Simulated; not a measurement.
An input meant for cis-FeMe2(PF3)4 (C₂H₆F₁₂FeP₄) (charge 0, singlet; atoms displaced at random, 0.15 Å in each coordinate).

```yaml
crystal:
  periodic: [false, false, false]
  atoms:
    - {symbol: C, position_ang: [-0.228345, -0.000197, 1.677906]}
    - {symbol: C, position_ang: [1.757646, -0.029956, -0.006437]}
    - {symbol: F, position_ang: [-0.375719, 1.147332, -3.103792]}
    - {symbol: F, position_ang: [-0.694947, -0.965298, -2.956381]}
    - {symbol: F, position_ang: [1.470218, 0.000365, -3.057738]}
    - {symbol: F, position_ang: [-2.908575, -1.250919, 0.575202]}
    - {symbol: F, position_ang: [-2.963201, -0.166807, -1.495539]}
    - {symbol: F, position_ang: [-3.188118, 1.133362, 0.458969]}
    - {symbol: F, position_ang: [1.235136, 2.814141, -0.948350]}
    - {symbol: F, position_ang: [1.059772, 2.580450, 1.522203]}
    - {symbol: F, position_ang: [-1.055866, 3.066756, 0.590750]}
    - {symbol: F, position_ang: [-1.159508, -2.970012, 0.299381]}
    - {symbol: F, position_ang: [0.938116, -2.412916, 1.220520]}
    - {symbol: F, position_ang: [0.944322, -2.945596, -0.991033]}
    - {symbol: Fe, position_ang: [-0.003300, 0.116723, -0.064804]}
    - {symbol: P, position_ang: [0.240612, -0.015830, -2.396727]}
    - {symbol: Xx, position_ang: [-2.246430, -0.125830, -0.070387]}
    - {symbol: P, position_ang: [0.330447, 2.181503, 0.087634]}
    - {symbol: P, position_ang: [0.290351, -2.024657, 0.176599]}
    - {symbol: H, position_ang: [-0.940077, -1.077350, 2.236706]}
    - {symbol: H, position_ang: [-0.824892, 0.558103, 2.368905]}
    - {symbol: H, position_ang: [0.876465, -0.069162, 2.349826]}
    - {symbol: H, position_ang: [2.409943, -1.075544, -0.269126]}
    - {symbol: H, position_ang: [2.327258, -0.381349, 1.061285]}
    - {symbol: H, position_ang: [2.528789, 1.044867, -0.453587]}
basis:
  gaussian: {orbitals: def2-mTZVP, fitting: {mean_field: def2-universal-jkfit}}
hamiltonian: {xc: {name: BHLYP}, dispersion: d4}
scf: {omitted_lower_state_checks: [starts]}
output: {forces: true}
```

```sh
$ dft run in.yaml --threads 2 --pin off --events-out ev --progress --plain --max-ram 22528MiB --backend cuda --devices 0, --max-vram 18GiB
```

Output, abridged:

```
Error: YAML parse error: error: line 20 column 16: `Xx` is not an element symbol (H … Og, case-exact)
  --> <input>:20:16
   |
18 |     - {symbol: Fe, position_ang: [-0.003300, 0.116723, -0.064804]}
19 |     - {symbol: P, position_ang: [0.240612, -0.015830, -2.396727]}
20 |     - {symbol: Xx, position_ang: [-2.246430, -0.125830, -0.070387]}
   |                ^ `Xx` is not an element symbol (H … Og, case-exact)
21 |     - {symbol: P, position_ang: [0.330447, 2.181503, 0.087634]}
22 |     - {symbol: P, position_ang: [0.290351, -2.024657, 0.176599]}
   |
```

In this input an element symbol is wrong. The program refused the input.

Timing: the run behind this (25 atoms in its input) lasted 0.05 s of wall time on one NVIDIA H100 GPU, with 2 threads of AMD EPYC 7R13. The host and GPU were shared, so the time is rough. The program was a development build.
